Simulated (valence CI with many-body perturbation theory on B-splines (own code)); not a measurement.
**Hyperfine factors and g values of Sg91+**

Calculated by configuration interaction combined with many-body perturbation theory (CI+MBPT): five valence electrons over a frozen Dirac-Fock core [Ne], radial functions for each j: 11 s, 11 p, 10 d, 8 f, 5 g, 2 h, with the one-electron correlation potential Σ1, the two-electron term Σ2, the three-electron term Σ3, Breit, model QED; selected CI, second order for the rest, scaled by the run's own slope (own B-spline code, finite nucleus).

The last digits are not significant, and no measured levels were compared; by estimate large intervals hold to a few tenths of a per cent, small ones and those within an open d or f shell to about a per cent. Among the levels kept, up to 3800 cm⁻¹ of a level comes from second order outside the variational space, and about a tenth of that is noise between levels of different J, which matters for small intervals.

A/g_I is the dipole constant over the nuclear g factor μ/I (μ in nuclear magnetons, uniformly magnetised nucleus), B/Q the quadrupole constant per barn. Both hold the static response of the core; the bare values leave it out. Large factors of s and p1/2 electrons are usually good to 5 to 10 %; those of open d and f shells near neutrality can be off by tens of per cent, and small factors of p3/2, d and f electrons come from cancelling terms and can be off by a factor of two or in sign, in half-filled shells by more. B is blank for J = 1/2, where it vanishes, and for nearly pure S terms. Energies count from the lowest level.

Levels are named by their leading jj configuration (3d3/2^4 stands for four electrons in 3d with j = 3/2), which in mixed levels can hold well under half, so a name can repeat and another be missing. Letters in brackets count levels of one name in rising energy.

```
                             Level  E (eV)      g  A/g_I (MHz)  A/g_I bare  B/Q (MHz/b)  B/Q bare
        (3s^2 3p1/2^2 3p3/2) J=3/2     0.0  1.308       761000      754000      1710000   1690000
        (3s^2 3p1/2^2 3d3/2) J=3/2   367.8  0.766       412000      431000       316000    323000
        (3s^2 3p1/2^2 3d5/2) J=5/2   813.9  1.174       152000      161000       278000    280000
        (3s^2 3p1/2 3p3/2^2) J=3/2  2164.5  1.440     -2660000    -2610000        46900     46400
        (3s^2 3p1/2 3p3/2^2) J=5/2  2180.3  1.167      4200000     4140000        -1050     -1020
        (3s^2 3p1/2 3p3/2^2) J=1/2  2206.0  0.620     1.79e+07    1.77e+07                       
        (3s 3p1/2^2 3p3/2^2) J=5/2  2483.5  1.411      8920000     8780000       159000    157000
(3s^2 3p1/2 3p3/2 3d3/2) J=3/2 [a]  2513.4  1.065     -4080000    -4000000      -275000   -271000
(3s^2 3p1/2 3p3/2 3d3/2) J=5/2 [a]  2524.3  0.957      3150000     3110000      -102000    -96400
(3s^2 3p1/2 3p3/2 3d3/2) J=1/2 [a]  2526.4  0.993     2.73e+07    2.69e+07                       
(3s^2 3p1/2 3p3/2 3d3/2) J=1/2 [b]  2534.6  1.125     1.50e+07    1.48e+07                       
(3s^2 3p1/2 3p3/2 3d3/2) J=3/2 [b]  2536.6  0.947      2580000     2560000      -737000   -732000
    (3s^2 3p1/2 3p3/2 3d3/2) J=7/2  2541.4  0.984      3060000     3030000      2010000   2000000
(3s^2 3p1/2 3p3/2 3d3/2) J=5/2 [b]  2596.6  1.123      -466000     -447000      1790000   1780000
(3s^2 3p1/2 3p3/2 3d3/2) J=1/2 [c]  2621.6  1.666     1.46e+07    1.44e+07                       
(3s^2 3p1/2 3p3/2 3d3/2) J=3/2 [c]  2629.7  1.181     -3000000    -2930000        75500     72000
(3s 3p1/2^2 3p3/2 3d3/2) J=5/2 [a]  2846.1  1.210      7420000     7310000       517000    511000
(3s 3p1/2^2 3p3/2 3d3/2) J=3/2 [a]  2848.5  1.175      1870000     1850000        92600     87000
(3s 3p1/2^2 3p3/2 3d3/2) J=1/2 [a]  2854.2  2.210     2.22e+07    2.18e+07                       
    (3s 3p1/2^2 3p3/2 3d3/2) J=7/2  2864.4  1.184      6810000     6700000      2000000   1990000
(3s 3p1/2^2 3p3/2 3d3/2) J=3/2 [b]  2886.8  1.012      4840000     4770000      -802000   -794000
        (3s^2 3p1/2 3d3/2^2) J=5/2  2888.0  0.788       638000      651000       547000    545000
(3s 3p1/2^2 3p3/2 3d3/2) J=1/2 [b]  2907.7  0.533      8960000     8840000                       
(3s 3p1/2^2 3p3/2 3d3/2) J=5/2 [b]  2932.5  0.865      -521000     -493000       753000    752000
(3s^2 3p1/2 3p3/2 3d5/2) J=7/2 [a]  2948.8  1.287     -1560000    -1530000      1840000   1830000
    (3s^2 3p1/2 3p3/2 3d5/2) J=9/2  2966.8  1.157      2330000     2310000      1980000   1970000
(3s^2 3p1/2 3p3/2 3d5/2) J=3/2 [a]  2971.1  1.297     -3300000    -3240000      -689000   -681000
(3s^2 3p1/2 3p3/2 3d5/2) J=5/2 [a]  2976.6  1.082      3410000     3370000     -1230000  -1220000
        (3s^2 3p1/2 3d3/2^2) J=1/2  2994.4  0.620     1.70e+07    1.68e+07                       
(3s^2 3p1/2 3p3/2 3d5/2) J=5/2 [b]  2999.6  1.282     -1740000    -1710000       -81800    -79000
        (3s^2 3p1/2 3d3/2^2) J=3/2  3004.7  0.805     -2880000    -2810000      -167000   -165000
(3s^2 3p1/2 3p3/2 3d5/2) J=7/2 [b]  3006.5  1.121      2840000     2800000      -178000   -173000
(3s^2 3p1/2 3p3/2 3d5/2) J=3/2 [b]  3021.2  0.923      5710000     5640000       166000    166000
    (3s^2 3p1/2 3p3/2 3d5/2) J=1/2  3024.5  1.214     -6040000    -5930000                       
        (3s 3p1/2^2 3d3/2^2) J=3/2  3225.7  0.500     -8360000    -8190000         3630      3970
        (3s 3p1/2^2 3d3/2^2) J=5/2  3242.5  1.017      9160000     9020000         -430      -576
    (3s 3p1/2^2 3p3/2 3d5/2) J=9/2  3266.9  1.308      5260000     5180000      1970000   1960000
        (3s 3p1/2^2 3d3/2^2) J=1/2  3278.1  2.060     4.42e+07    4.34e+07                       
    (3s 3p1/2^2 3p3/2 3d5/2) J=5/2  3296.3  1.336      8260000     8130000      -959000   -949000
(3s 3p1/2^2 3p3/2 3d5/2) J=7/2 [a]  3307.0  1.254      3440000     3400000       767000    763000
```

Timing: the calculation behind this needed 2.5 min on one thread of Arm Neoverse V2. The host was shared with other jobs, which can slow a run.
